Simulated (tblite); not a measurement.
C₃H₉GaSi.
SMILES with atom numbers: `[GaH2:1][C@@H:2]1[CH2:3][CH2:4][SiH2:5]1` (hydrogens: H6, H7 on Ga1; H8 on C2; H9, H10 on C3; H11, H12 on C4; H13, H14 on Si5)

Computed with GFN2-xTB (tblite), gas phase: L-BFGS steps from a force-field or distance-geometry start until the largest atomic force falls under 0.01 eV/Å.

The end geometry, which sets the zero of energy:
```
atom  x, y, z in Å
Ga1     2.0297   -0.4167   -1.0564
C2      0.5353   -0.5797    0.2962
C3     -0.8188   -0.6657   -0.4489
C4     -1.6184    0.4133    0.3059
Si5    -0.0415    1.0124    1.2016
H6      1.6373    0.0959   -2.5108
H7      3.5795   -0.7484   -0.8805
H8      0.6865   -1.4124    0.9901
H9     -1.2745   -1.6568   -0.4153
H10    -0.7028   -0.3822   -1.5062
H11    -2.1375    1.1133   -0.3449
H12    -2.3606   -0.0275    0.9693
H13    -0.0353    0.9740    2.6668
H14     0.5204    2.2801    0.7108
```

**Question.** These geometries come from the run, each turned onto the end geometry. Order them by energy, lowest first.
A.
```
atom  x, y, z in Å
Ga1     2.0456   -0.4644   -1.0559
C2      0.5478   -0.5299    0.2915
C3     -0.7977   -0.6241   -0.4686
C4     -1.6392    0.3849    0.3336
Si5    -0.0676    1.0436    1.2038
H6      1.6995    0.0798   -2.5120
H7      3.5599   -0.9319   -0.8966
H8      0.6940   -1.3562    0.9955
H9     -1.2178   -1.6305   -0.5051
H10    -0.6809   -0.2673   -1.5031
H11    -2.2205    1.0644   -0.2870
H12    -2.3276   -0.1214    1.0104
H13    -0.0119    1.0156    2.6698
H14     0.4157    2.3366    0.7014
```
B.
```
atom  x, y, z in Å
Ga1     2.1871   -0.4815   -0.9487
C2      0.3438   -0.5682   -0.1440
C3     -1.1218   -0.4730   -0.6097
C4     -1.6877    0.1797    0.6729
Si5     0.0090    1.0319    0.8937
H6      2.8829    0.1339   -2.2592
H7      3.2753   -0.8780    0.1181
H8      0.4361   -1.4265    0.5455
H9     -1.6029   -1.4120   -0.8779
H10    -1.2046    0.2017   -1.4640
H11    -2.6197    0.7384    0.5638
H12    -1.8130   -0.6019    1.4334
H13     0.7974    1.3825    2.0895
H14     0.1175    2.1725   -0.0358
```
C.
```
atom  x, y, z in Å
Ga1     2.0591   -0.4365   -1.0835
C2      0.5530   -0.4961    0.2478
C3     -0.8172   -0.6440   -0.4692
C4     -1.6400    0.3702    0.3424
Si5    -0.0653    1.0660    1.1928
H6      1.7984    0.0676   -2.5604
H7      3.5238   -0.9723   -0.8489
H8      0.7210   -1.3074    0.9660
H9     -1.2255   -1.6606   -0.4681
H10    -0.7566   -0.2953   -1.5139
H11    -2.2235    1.0352   -0.2885
H12    -2.3477   -0.0920    1.0298
H13    -0.0027    0.9655    2.6537
H14     0.4225    2.3991    0.7778
```
D.
```
atom  x, y, z in Å
Ga1     2.1960   -0.6008   -0.8290
C2      0.3505   -0.6291   -0.2131
C3     -1.0996   -0.4152   -0.6557
C4     -1.5746    0.1224    0.6930
Si5     0.0863    1.0792    0.7361
H6      2.5608    0.1639   -2.1620
H7      3.0952   -0.8778    0.3685
H8      0.3229   -1.3684    0.6071
H9     -1.5844   -1.2866   -1.0774
H10    -1.1509    0.3850   -1.3913
H11    -2.5480    0.5893    0.7565
H12    -1.4856   -0.7120    1.3841
H13     0.8077    1.3203    1.9829
H14     0.0230    2.2294   -0.2222
```
E.
```
atom  x, y, z in Å
Ga1     2.1017   -0.4042   -1.1441
C2      0.5238   -0.4384    0.1333
C3     -0.8904   -0.6279   -0.4640
C4     -1.6826    0.3880    0.3793
Si5    -0.0733    1.0814    1.1408
H6      2.1213    0.0716   -2.6704
H7      3.4905   -1.0403   -0.6506
H8      0.7602   -1.2475    0.8410
H9     -1.2443   -1.6554   -0.3666
H10    -0.9182   -0.3767   -1.5259
H11    -2.3263    1.0506   -0.1954
H12    -2.3069   -0.1182    1.1122
H13     0.0704    0.8820    2.5815
H14     0.3734    2.4347    0.8066
```

**Answer.** A (0.006 eV), C (0.029 eV), E (0.077 eV), B (0.393 eV), D (0.817 eV).

In the order of the answer:

```
step  E above end (eV)  largest force (eV/Å)  rms force component (eV/Å)  rms distance from end (Å)  rms bond change (Å)  bond most changed (Å)
  55             0.006                  0.09                       0.027                      0.092                0.002          Ga1–C2 -0.006
  48             0.029                  0.23                       0.082                      0.115                0.008          Ga1–H7 -0.017
  42             0.077                  0.18                       0.065                      0.235                0.006          Ga1–H7 +0.011
  14             0.393                  0.36                       0.128                      0.786                0.010          Ga1–H7 -0.020
   4             0.817                  0.96                       0.269                      0.890                0.033          Ga1–C2 -0.076
```

What follows is the cost of the whole relaxation. Time: 0.49 s. Hardware: an Arm Neoverse V2 with one thread, shared host with 192 logical CPUs at a one-minute load of 66.
